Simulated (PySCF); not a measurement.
A species of formula C9H18Si has this rotational fingerprint, computed with PySCF, PBE0-D3(BJ)/def2-SVP geometry optimisation, gas phase:

```
Rotational constants : A = 2409, B = 621.1, C = 522.3 MHz
Dipole components    : |μa| = 0.43 D, |μb| = 0.61 D, |μc| = 0.37 D
Inertial defect      : -55.94 u·Å²
κ                    : -0.90
```

Question: Which structure is it? (One computed conformer of each.)
A. `[CH3:1][C@H:2]1[CH2:3][CH2:4][Si:5]2([CH2:6][CH2:7][CH2:8][CH2:9]2)[CH2:10]1` with C1–C2–C3–C4 176°, C2–C3–C4–Si5 -37°, C3–C4–Si5–C6 139°, C4–Si5–C6–C7 137°
B. `[CH2:1]1[CH2:2][CH:3]([C@@H:4]2[CH2:5][CH2:6][CH2:7][SiH2:8][CH2:9]2)[CH2:10]1` with C2–C3–C4–C5 -65°, C10–C1–C2–C3 19°, C1–C2–C3–C4 -141°, C3–C4–C5–C6 171°, C4–C5–C6–C7 65°
C. `[SiH3:1][CH2:2][C@:3]12[CH2:4][CH2:5][CH2:6][C@H:7]1[CH2:8][CH2:9][CH2:10]2` with Si1–C2–C3–C4 -178°, C2–C3–C4–C5 -144°, C3–C4–C5–C6 40°, C4–C5–C6–C7 -42°, C5–C6–C7–C8 -88°
D. `[CH3:1][C@H:2]1[CH2:3][CH2:4][CH2:5][Si:6]12[CH2:7][CH2:8][CH2:9][CH2:10]2` with C1–C2–C3–C4 166°, C2–C3–C4–C5 -51°, C3–C4–C5–Si6 36°, C4–C5–Si6–C7 113°

Answer: B. It is C1CC([C@@H]2CCC[SiH2]C2)C1, an asymmetric top, point group C1. The candidates at the same level (rigid rotor, commonest isotopes):

```
                    SMILES  A (MHz)  B (MHz)  C (MHz)  μa (D)  μb (D)  μc (D)  Δ (u·Å²)  point group                        rotor
     C[C@H]1CCC[Si]12CCCC2     1794    840.6    720.1    0.00    0.05    0.05   -181.19           C1               asymmetric top
[SiH3]C[C@]12CCC[C@H]1CCC2     1714    893.9    771.8    0.92    0.24    0.23   -205.48           C1               asymmetric top
   C[C@H]1CC[Si]2(CCCC2)C1     2512    639.5    617.2    0.00    0.03    0.06   -172.58           C1  near-prolate asymmetric top
C1CC([C@@H]2CCC[SiH2]C2)C1     2409    621.1    522.3    0.43    0.61    0.37    -55.94           C1               asymmetric top
```

`C[C@H]1CC[Si]2(CCCC2)C1` has C 18 % too high; `C[C@H]1CCC[Si]12CCCC2` has C 38 % too high; `[SiH3]C[C@]12CCC[C@H]1CCC2` has C 48 % too high. No structure here is proved a minimum.

Time and hardware: 4 timed runs behind this (PBE0-D3(BJ)/def2-SVP geometry optimisation; inputs of 28 atoms) took 2.6 to 11 min of wall time each, on one thread of AMD EPYC or Arm Neoverse N1 (where recorded). Some hosts were shared, so the times are rough.
